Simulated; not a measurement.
`[CH3][GaH][CH2]S` → `[CH2]` (triplet) + `S[CH2][GaH2]` at 700 K and 1 bar (formal loss of a carbene).

Computed with an electronic-structure code on PBE0-D4/def2-TZVP structures; ΔE is electronic, products minus reactants. CCSD(T)/CBS adds triple-zeta CCSD(T) − MP2 to the extrapolated MP2 energy (def2 sets, frozen cores). This one scheme is used for every species. Triplets are unrestricted, without spin–orbit coupling. For Ga outer-core shells are correlated without core-valence functions, which leaves a few kJ/mol of doubt a bond. Scalar relativity is left out up to krypton. Each species was taken in one conformer, which may not be the lowest. Close contacts that the SMILES don't draw, and that count in the energies: S···Ga 2.67 Å in `[CH3][GaH][CH2]S`; Ga···S 2.62 Å in `S[CH2][GaH2]`.

```tsv
species	CCSD(T)/CBS energy (Eh)	H − E (kJ/mol)	S (J/(mol·K))
`[CH3][GaH][CH2]S`	-2402.02953	288.3	483.6
`[CH2]` (triplet)	-39.09499	70.4	226.8
`S[CH2][GaH2]`	-2362.75499	192.2	403.8
```

H − E and S are ideal-gas, rigid-rotor, harmonic terms from PBE0-D4/def2-TZVP, for one conformer and one mirror image of each species, with the whole ground term of open shells counted as degenerate. 1 Eh = 2625.50 kJ/mol, R = 8.31446 J/(mol·K).

By hand: ΔE, ΔH, ΔS and ΔG.

ΔE = (-39.09499) + (-2362.75499) − (-2402.02953) = 0.17955 Eh = 471.4 kJ/mol. Δ(H − E) = 70.4 + 192.2 − 288.3 = -25.7, so ΔH = 445.7 kJ/mol. ΔS = 226.8 + 403.8 − 483.6 = 147.0 J/(mol·K). ΔG = 445.7 − 700 × (147.0)/1000 = 342.8 kJ/mol.

By hand: the equilibrium constant, and the temperature at which ΔG would vanish if ΔH and ΔS stayed fixed.

log₁₀ K = −ΔG/(RT ln 10) = -25.6. ΔG = 0 at ΔH/ΔS = 3032 K, far beyond where these terms or the molecules hold.

The number of gas molecules changes by +1, which sets the sign of ΔS. A doubt of 5 kJ/mol in ΔE shifts log₁₀ K by 0.4 here. Other conformers and mirror images would add mixing entropy, several J/(mol·K) or more a flexible species. A triplet takes part, so the spin changes. These are equilibria of isolated gas molecules and say nothing of rates. Largest T1 diagnostic: 0.013 (customary marks: 0.02 for closed shells, 0.045 for open ones).

Wall-clock times of runs on species here (3 to 11 atoms): PBE0-D4/def2-TZVP relaxation (3 runs), 2.4 to 55 s each; PBE0-D4/def2-TZVP vibrational analysis (3 runs), 1.9 s to 2.6 min each. They ran on 2 to 4 threads of various AMD EPYC and Arm Neoverse processors (where recorded). Some hosts were shared, and the program was a development build.
